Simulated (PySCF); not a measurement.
Trends in electronic spectra. Method: TDDFT CAM-B3LYP/def2-SVPD, vertical, gas phase, core orbitals frozen in the response in PySCF 2.14.0, density-fitted response routines. Geometries: GFN2-xTB; one conformer of each isolated species. Triplets are in the Tamm–Dancoff approximation. 'Strongest' means the level of largest summed f among the lowest 8 singlets; it needn't be the same kind of state in each.

Task: Rank by computed energy of the strongest computed level, highest first.
A. `CC(=O)c1ccsc1`
B. `C1C=C([SiH2]C=1O[SiH3])Cl`
C. `C=C(C)CC(Cl)(Cl)Cl`
D. `Cc1cpcpc1`
E. `c1c(ccc(S)c1)O`

Result: C (6.88 eV), A (6.40 eV), D (5.62 eV), E (5.42 eV), B (3.71 eV).

| SMILES | strongest (eV) | gap (eV) | LUMO (eV) | α (au) | S1 (eV) | f (strongest) | S1 mainly |
| --- | --- | --- | --- | --- | --- | --- | --- |
| C=C(C)CC(Cl)(Cl)Cl | 6.88 | 9.11 | 0.21 | 100.1 | 6.35 | 0.09 | H→L (60%) |
| CC(=O)c1ccsc1 | 6.40 | 8.06 | -0.49 | 89.0 | 4.07 | 0.32 | H-1→L (85%) |
| Cc1cpcpc1 | 5.62 | 7.39 | -0.95 | 106.2 | 4.25 | 0.32 | H-1→L (98%) |
| Oc1ccc(S)cc1 | 5.42 | 7.69 | 0.49 | 94.6 | 4.67 | 0.26 | H→L (91%) |
| [SiH3]OC1=CC=C(Cl)[SiH2]1 | 3.71 | 6.76 | -0.53 | 115.3 | 3.71 | 0.12 | H→L (98%) |

H and L stand for HOMO and LUMO.

- `C=C(C)CC(Cl)(Cl)Cl`: Löwdin shares by element: HOMO carbon 74% or more, chlorine 5% or more (atoms not listed hold the other 21%); LUMO chlorine 62%, carbon 18% or more (atoms not listed hold the other 20%).
- `CC(=O)c1ccsc1`: Löwdin shares by element: HOMO carbon 80% or more (atoms not listed hold the other 20%); LUMO carbon 41% or more, oxygen 16%, sulfur 15% (atoms not listed hold the other 28%).
- `Cc1cpcpc1`: Löwdin shares by element: HOMO carbon 44% or more, phosphorus 37% (atoms not listed hold the other 20%); LUMO phosphorus 43%, carbon 35% or more (atoms not listed hold the other 22%).
- `Oc1ccc(S)cc1`: Löwdin shares by element: HOMO sulfur 32%, carbon 27% or more, oxygen 10% (atoms not listed hold the other 30%); LUMO carbon 71% or more (atoms not listed hold the other 29%).
- `[SiH3]OC1=CC=C(Cl)[SiH2]1`: Löwdin shares by element: HOMO carbon 54% or more, chlorine 14% (atoms not listed hold the other 31%); LUMO carbon 68% (atoms not listed hold the other 32%).

Run times: 5 timed runs behind this (TDDFT CAM-B3LYP/def2-SVPD; inputs of 13 to 15 atoms) took 40 s to 2.7 min of wall time each (median 54 s), on one thread of various Arm Neoverse and Intel Xeon processors (where recorded). Some hosts were shared with other jobs.
